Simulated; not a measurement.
## A small benchmark: atomisation enthalpy at 298 K

8 molecules with oxygen; the atomisation enthalpy at 298 K in kJ/mol, computed less measured. Shapes, held fixed at every level: PBE0-D4/def2-TZVP. Flexible molecules stand in one conformer, not always the lowest. Thermal terms are harmonic and unscaled (PBE0-D4/def2-TZVP); the spin-orbit lowering of the free atoms is taken from their spectra. Programs: an electronic-structure code. Measured values: Active Thermochemical Tables, CRC Handbook of Chemistry and Physics.

Levels: A = SPW92/def2-TZVPP; B = PBE-D4/def2-TZVPP; C = CCSD(T)/def2-TZVPP; D = CCSD(T)/CBS estimate.

```json
{"molecule": "C2H4O (oxirane)", "from tabulated heats": "2608", "A": "+438", "B": "+82", "C": "-75", "D": "-6"}
{"molecule": "C3H6O2 (propionic acid)", "from tabulated heats": "4413", "A": "+730", "B": "+129", "C": "-124", "D": "-11"}
{"molecule": "C3H4F4O (2,2,3,3-tetrafluoro-1-propanol)", "from tabulated heats": "4651", "A": "+976", "B": "+200", "C": "-127", "D": "+7"}
{"molecule": "C3H8O (1-propanol)", "from tabulated heats": "4399", "A": "+633", "B": "+73", "C": "-106", "D": "-3"}
{"molecule": "C3H8O (methoxyethane)", "from tabulated heats": "4360", "A": "+639", "B": "+79", "C": "-103", "D": "-2"}
{"molecule": "C4H9ClO (2-chloroethyl ethyl ether)", "from tabulated heats": "5501", "A": "+812", "B": "+89", "C": "-172", "D": "-37"}
{"molecule": "C5H8O2 (methyl crotonate)", "from tabulated heats": "6169", "A": "+1019", "B": "+199", "C": "-173", "D": "-19"}
{"molecule": "C5H10O (cyclopentanol)", "from tabulated heats": "6256", "A": "+941", "B": "+134", "C": "-158", "D": "-13"}
```

Problem. Which level does best on this set, which worst, and which err to one side?

Solution. 
```tsv
level	kind	mean error	mean absolute error	worst case
SPW92/def2-TZVPP	LDA	+773.5	773.5	C5H8O2
PBE-D4/def2-TZVPP	GGA	+123.1	123.1	C3H4F4O
CCSD(T)/def2-TZVPP	coupled cluster or CI	-129.8	129.8	C5H8O2
CCSD(T)/CBS estimate	coupled cluster or CI	-10.5	12.2	C4H9ClO
```

On this set CCSD(T)/CBS estimate has the smallest mean absolute error and SPW92/def2-TZVPP the largest. SPW92/def2-TZVPP is too high in 8 of 8; PBE-D4/def2-TZVPP is too high in 8 of 8; CCSD(T)/def2-TZVPP is too low in 8 of 8; CCSD(T)/CBS estimate is too low in 7 of 8. The heats of C3H4F4O come from older tables and can be uncertain by 10 kJ/mol or more. The tabulated value of C4H9ClO is in doubt (older tables, estimates, or at odds with other calculations) and kept here. Over the 7 molecules whose values aren't doubted the mean absolute errors are A 768.0; B 128.0; C 123.7; D 8.7. For SPW92/def2-TZVPP and CCSD(T)/def2-TZVPP and CCSD(T)/CBS estimate the error grows with the size of the molecule. Correlated wave functions converge slowly with the basis. The CBS estimate extrapolates MP2 from def2-TZVPP and def2-QZVPP and adds CCSD(T) − MP2 in the triple-zeta set, cores frozen. The set is small.

Run times: 32 of the runs behind this (inputs of 7 to 16 atoms) took 0.65 s to 5.2 min of wall time each (median 5.8 s), on 2 to 4 threads of AMD EPYC 7R13 or Arm Neoverse V1 (where recorded), plus one NVIDIA H100 GPU for 16 of the runs. Of these: PBE-D4/def2-TZVPP single point (8 runs), 1 to 6 s each on 2 to 4 threads, plus one NVIDIA H100 GPU for 4 of the runs; CCSD(T)/def2-TZVPP single point (8 runs), 5.5 s to 2.8 min each on 2 to 4 threads, plus one NVIDIA H100 GPU for 4 of the runs; PBE0-D4/def2-TZVP vibrational analysis (8 runs), 15 s to 5.2 min each on 2 to 4 threads, plus one NVIDIA H100 GPU for 4 of the runs. Each time covers all that its run computed. Some hosts and some GPUs were shared, so the times are rough. The program was a development build.
